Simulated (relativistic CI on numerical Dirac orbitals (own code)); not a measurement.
Line list: Electric-dipole lines, Th¹⁷⁺

Method of calculation: Dirac-Coulomb-Breit CI, KLI orbitals optimised for each configuration, model QED (radiative potential, 1s self-energy scaled to tabulated hydrogen-like ionisation energies), unscaled Slater integrals (own radial code, finite nucleus).

CI space (outside the closed core [Kr] 4d10 4f14): 5s2.5p6.5d5, 5s2.5p6.5d4.5f, 5s2.5p5.5d6, 5s2.5p6.5d4.6s, 5s2.5p6.5d4.5g, 5s2.5p6.5d4.6p, 5s.5p6.5d6, 5s2.5p5.5d5.5f, 5s2.5p6.5d3.5f.6s, 5s2.5p6.5d3.6s.6p, 5s2.5p6.5d4.6d, 5s2.5p5.5d5.5g, 5s.5p6.5d5.5f, 5s2.5p6.5d4.7s, 5s2.5p6.5d3.6s2, 5s2.5p6.5d2.5f.6s2, 5s2.5p6.5d2.5g.6s2, 5s2.5p6.5d2.6s2.6p, 5s2.5p6.5d3.6p2, 5s2.5p6.5d2.5f.6p2, 5s2.5p6.5d2.6s.6p2, 5s2.5p6.5d2.5g.6p2, 5s2.5p6.5d2.6p3, 5p6.5d7, 5p5.5d8. Double excitations out of closed p, d and f shells are left out; levels of such configurations are missing from the list, as are those of other unlisted configurations, and high levels can miss mixing partners. These lack a partner that the ground configuration has and come out too high: 5s2.5p5.5d5.5f, 5s2.5p5.5d5.5g.

| λ vac (nm) | Lower | Upper | A (s⁻¹) | E lower (cm⁻¹) | E upper (cm⁻¹) |
| --- | --- | --- | --- | --- | --- |
| 9.3687 | 5s2.5p6.5d5 4P_5/2 [1] | 5s2.5p6.5d4.6p 2F°_7/2 [387] | 5.03e+10 | 0 | 1067382 |
| 9.4506 | 5s2.5p6.5d5 4P_5/2 [1] | 5s2.5p6.5d4.6p 4D°_3/2 [366] | 5.14e+10 | 0 | 1058131 |
| 9.7357 | 5s2.5p6.5d5 4P_5/2 [1] | 5s2.5p6.5d4.5f 4D°_7/2 [306] | 5.41e+10 | 0 | 1027143 |
| 9.7691 | 5s2.5p6.5d5 6S_5/2 [2] | 5s2.5p6.5d4.6p 2F°_7/2 [387] | 1.93e+10 | 43746 | 1067382 |
| 9.7701 | 5s2.5p6.5d5 4P_5/2 [1] | 5s2.5p6.5d4.5f 2F°_7/2 [299] | 1.75e+10 | 0 | 1023526 |
| 9.9192 | 5s2.5p6.5d5 6S_5/2 [2] | 5s2.5p6.5d4.5f 2D°_5/2 [351] | 6.56e+10 | 43746 | 1051889 |
| 9.9741 | 5s2.5p6.5d5 6S_5/2 [2] | 5s2.5p6.5d4.5f 4F°_5/2 [341] | 2.69e+10 | 43746 | 1046348 |
| 9.9886 | 5s2.5p6.5d5 6S_5/2 [2] | 5s2.5p6.5d4.6p 4H°_7/2 [337] | 4.47e+10 | 43746 | 1044884 |
| 10.021 | 5s2.5p6.5d5 4P_5/2 [1] | 5s2.5p6.5d4.6p 4P°_5/2 [253] | 5.02e+10 | 0 | 997869 |
| 10.035 | 5s2.5p6.5d5 4P_5/2 [1] | 5s2.5p6.5d4.6p 4D°_7/2 [250] | 2.57e+10 | 0 | 996548 |
| 10.062 | 5s2.5p6.5d5 4G_11/2 [5] | 5s2.5p6.5d4.6p 2H°_11/2 [375] | 1.80e+10 | 68710 | 1062535 |
| 10.075 | 5s2.5p6.5d5 4G_11/2 [5] | 5s2.5p6.5d4.5f 4G°_11/2 [371] | 1.81e+10 | 68710 | 1061274 |
| 10.077 | 5s2.5p6.5d5 6S_5/2 [2] | 5s2.5p6.5d4.6p 4H°_7/2 [320] | 2.71e+10 | 43746 | 1036120 |
| 10.136 | 5s2.5p6.5d5 4G_7/2 [3] | 5s2.5p6.5d4.5f 2D°_5/2 [351] | 6.00e+10 | 65339 | 1051889 |
| 10.169 | 5s2.5p6.5d5 4D_3/2 [4] | 5s2.5p6.5d4.5f 2D°_5/2 [351] | 2.43e+10 | 68490 | 1051889 |
| 10.169 | 5s2.5p6.5d5 6S_5/2 [2] | 5s2.5p6.5d4.5f 4D°_7/2 [306] | 7.17e+10 | 43746 | 1027143 |
| 10.206 | 5s2.5p6.5d5 6S_5/2 [2] | 5s2.5p6.5d4.5f 2F°_7/2 [299] | 2.78e+10 | 43746 | 1023526 |
| 10.268 | 5s2.5p6.5d5 4G_7/2 [3] | 5s2.5p6.5d4.6p 4I°_9/2 [331] | 1.92e+10 | 65339 | 1039285 |
| 10.274 | 5s2.5p6.5d5 4D_3/2 [4] | 5s2.5p6.5d4.5f 2P°_3/2 [335] | 5.77e+10 | 68490 | 1041825 |
| 10.279 | 5s2.5p6.5d5 4G_7/2 [3] | 5s2.5p6.5d4.5f 2G°_9/2 [326] | 1.51e+10 | 65339 | 1038210 |
| 10.291 | 5s2.5p6.5d5 4D_5/2 [7] | 5s2.5p6.5d4.5f 2D°_5/2 [351] | 5.93e+10 | 80167 | 1051889 |
| 10.303 | 5s2.5p6.5d5 4G_11/2 [5] | 5s2.5p6.5d4.6p 4I°_9/2 [331] | 5.82e+10 | 68710 | 1039285 |
| 10.315 | 5s2.5p6.5d5 4G_11/2 [5] | 5s2.5p6.5d4.5f 2G°_9/2 [326] | 7.89e+10 | 68710 | 1038210 |
| 10.323 | 5s2.5p6.5d5 4D_3/2 [4] | 5s2.5p6.5d4.5f 2D°_3/2 [324] | 6.20e+10 | 68490 | 1037168 |
| 10.327 | 5s2.5p6.5d5 4D_3/2 [4] | 5s2.5p6.5d4.5f 4F°_3/2 [322] | 3.53e+10 | 68490 | 1036792 |
| 10.361 | 5s2.5p6.5d5 4G_7/2 [3] | 5s2.5p6.5d4.5f 4D°_7/2 [311] | 1.82e+10 | 65339 | 1030521 |
| 10.377 | 5s2.5p6.5d5 4G_11/2 [5] | 5s2.5p6.5d4.5f 2H°_9/2 [312] | 5.60e+10 | 68710 | 1032394 |
| 10.389 | 5s2.5p6.5d5 4G_9/2 [6] | 5s2.5p6.5d4.5f 2G°_9/2 [326] | 5.74e+10 | 75669 | 1038210 |
| 10.397 | 5s2.5p6.5d5 4G_7/2 [3] | 5s2.5p6.5d4.5f 4D°_7/2 [306] | 4.49e+10 | 65339 | 1027143 |
| 10.399 | 5s2.5p6.5d5 2F_7/2 [9] | 5s2.5p6.5d4.5f 2D°_5/2 [351] | 9.15e+10 | 90247 | 1051889 |
| 10.402 | 5s2.5p6.5d5 4D_5/2 [7] | 5s2.5p6.5d4.5f 4F°_5/2 [333] | 3.19e+10 | 80167 | 1041544 |
| 10.436 | 5s2.5p6.5d5 4G_7/2 [3] | 5s2.5p6.5d4.5f 2F°_7/2 [299] | 2.22e+10 | 65339 | 1023526 |
| 10.452 | 5s2.5p6.5d5 4G_9/2 [6] | 5s2.5p6.5d4.5f 2H°_9/2 [312] | 2.28e+10 | 75669 | 1032394 |
| 10.453 | 5s2.5p6.5d5 4G_11/2 [5] | 5s2.5p6.5d4.5f 2G°_9/2 [301] | 2.09e+10 | 68710 | 1025363 |
| 10.487 | 5s2.5p6.5d5 4G_11/2 [5] | 5s2.5p6.5d4.5f 4F°_9/2 [297] | 1.55e+10 | 68710 | 1022304 |
| 10.510 | 5s2.5p6.5d5 4G_9/2 [6] | 5s2.5p6.5d4.5f 4D°_7/2 [306] | 2.19e+10 | 75669 | 1027143 |
| 10.512 | 5s2.5p6.5d5 2F_7/2 [9] | 5s2.5p6.5d4.5f 4F°_5/2 [333] | 5.81e+10 | 90247 | 1041544 |
| 10.518 | 5s2.5p6.5d5 2I_11/2 [13] | 5s2.5p6.5d4.5f 2H°_11/2 [400] | 8.50e+10 | 123063 | 1073802 |
| 10.565 | 5s2.5p6.5d5 4G_9/2 [14] | 5s2.5p6.5d4.5f 2H°_11/2 [400] | 2.48e+10 | 127308 | 1073802 |
| 10.628 | 5s2.5p6.5d5 2I_13/2 [16] | 5s2.5p6.5d4.5f 2H°_11/2 [400] | 1.84e+11 | 132851 | 1073802 |
| 10.831 | 5s2.5p6.5d5 2H_9/2 [19] | 5s2.5p6.5d4.5f 2H°_11/2 [400] | 4.34e+10 | 150529 | 1073802 |
| 11.082 | 5s2.5p6.5d5 2I_13/2 [16] | 5s2.5p6.5d4.5f 2L°_15/2 [318] | 2.90e+10 | 132851 | 1035249 |
| 11.186 | 5s2.5p6.5d5 4G_11/2 [5] | 5s2.5p6.5d4.5f 4L°_13/2 [190] | 2.25e+10 | 68710 | 962682 |
| 11.331 | 5s2.5p6.5d5 4P_5/2 [1] | 5s2.5p6.5d4.5f 4G°_7/2 [90] | 1.63e+10 | 0 | 882511 |
| 29.542 | 5s2.5p6.5d4.6s 4P_1/2 [38] | 5s2.5p6.5d4.6p 4D°_3/2 [366] | 2.75e+10 | 719625 | 1058131 |

Terms are leading LS components. Brackets give the number of a level in order of energy, since labels repeat. The list gives strong lines, with weight on those to low levels, without lines whose two gauges differ by over a factor of 2.5, among the lowest 400 of 11439 levels, so that lines to higher ones, which can be the strongest, are missing. Levels whose partners in the same complex of configurations lie outside the list can be far off, and so can their lines. Rates are taken at the computed energies, electric ones in the length gauge.

At this charge energies of transitions that change n are usually good to better than 1 %, and those within a shell (Δn = 0) to a few per cent. Terms inside the open d or f shell come out 10 to 20 % too wide with unscaled integrals.

LS names give the leading component of a level, which can be under half, so a name can repeat, a term be missing and a line seem to break the LS rules.

Run time: the calculation behind this took 33 s of wall time on one thread of Arm Neoverse N1. The host was shared with other jobs, which can slow a run.
